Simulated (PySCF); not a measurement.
This PySCF input asks for the NMR shieldings of SMILES ClC[SiH2]C1(Cl)[CH2][GeH2][CH2]1, C4H10Cl2GeSi; the geometry comes from GFN2-xTB.

```python
import basis_set_exchange as bse
import numpy as np
from pyscf import gto, dft
from pyscf.prop import nmr

atoms = """
Cl   -4.072276   -1.345216   -0.650026
C    -2.648434   -0.301559   -0.904569
Si   -1.274066   -0.896067    0.275118
C     0.248648    0.216052    0.010850
Cl   -0.271231    1.885104    0.417164
C     0.882295    0.298325   -1.378582
Ge    2.571058    0.886010   -0.494977
C     1.477037   -0.060587    0.876138
H    -2.971091    0.718169   -0.710116
H    -2.384883   -0.388412   -1.956081
H    -1.717645   -0.759193    1.660057
H    -0.916460   -2.277520   -0.064464
H     0.983905   -0.701357   -1.802491
H     0.337512    0.920809   -2.083594
H     2.778912    2.365428   -0.319697
H     3.892792    0.293489   -0.943051
H     1.689265   -1.130034    0.889046
H     1.385904    0.282877    1.902859
"""
names = dict.fromkeys(["Cl", "C", "Si", "Ge", "H"], "pcSseg-1")
basis = {el: gto.basis.parse(bse.get_basis(n, elements=[el], fmt="nwchem")) for el, n in names.items()}
mol = gto.M(atom=atoms, basis=basis, charge=0, verbose=0)
mf = dft.RKS(mol, xc="PBE0")
mf.grids.level = 2
mf.grids.alignment = dft.numint.BLKSIZE   # the property module wants whole blocks of grid points
mf.conv_tol = 1e-9
mf.kernel()

calc = nmr.RKS(mf)   # GIAO
C = mf.mo_coeff
Co = C[:, mf.mo_occ > 0]
resp = mf.gen_response(singlet=True, hermi=2)
def vind(x):   # induced exchange potential for any number of trial vectors
    d = np.einsum("pi,xij,qj->xpq", C, 2 * x.reshape(-1, C.shape[1], Co.shape[1]), Co, optimize=True)
    return np.einsum("xpq,pi,qj->xij", resp(d - d.transpose(0, 2, 1)), C, Co, optimize=True).ravel()
mo1, _ = nmr.rhf.solve_mo1(calc, with_cphf=vind)
sigma = calc.kernel(mo1)
for i, s in enumerate(sigma):   # ppm
    w = np.linalg.eigvalsh((s + s.T) / 2)
    print("%2d %-2s iso %8.1f  s11 %8.1f  s22 %8.1f  s33 %8.1f" % (i, mol.atom_pure_symbol(i), w.mean(), *w))
```

Task: Give the expected output.

Result: 
```
 0 Cl iso    950.1  s11    843.6  s22    893.9  s33   1112.9
 1 C  iso    159.3  s11    136.8  s22    142.1  s33    199.0
 2 Si iso    380.2  s11    354.1  s22    367.1  s33    419.3
 3 C  iso    119.9  s11    106.7  s22    114.2  s33    138.7
 4 Cl iso    711.5  s11    455.8  s22    688.4  s33    990.4
 5 C  iso    150.5  s11    125.9  s22    144.4  s33    181.2
 6 Ge iso   1412.8  s11   1302.5  s22   1367.7  s33   1568.1
 7 C  iso    150.3  s11    124.1  s22    144.5  s33    182.2
 8 H  iso     28.4  s11     21.3  s22     29.0  s33     34.8
 9 H  iso     28.7  s11     22.0  s22     29.5  s33     34.6
10 H  iso     27.5  s11     23.8  s22     27.1  s33     31.7
11 H  iso     27.5  s11     23.5  s22     27.2  s33     31.9
12 H  iso     29.5  s11     25.0  s22     28.8  s33     34.7
13 H  iso     29.9  s11     25.7  s22     28.2  s33     35.9
14 H  iso     26.0  s11     18.9  s22     23.1  s33     36.0
15 H  iso     26.6  s11     20.6  s22     20.7  s33     38.4
16 H  iso     29.5  s11     25.2  s22     28.2  s33     34.9
17 H  iso     29.8  s11     25.7  s22     27.2  s33     36.5
```

These numbers come from an equivalent density-fitted implementation of the same equations, which agrees with the script to about 0.01 ppm for H and up to a few tenths of a ppm for heavy atoms, so last digits may differ.

Relativistic effects, spin–orbit coupling among them, are left out; they matter for Ge and for the light atoms bonded to it.

Size and cost of the density-fitted run: 231 basis functions, 2 min wall time on 1 thread of an Arm Neoverse N1, shared host; peak memory 1 GiB.
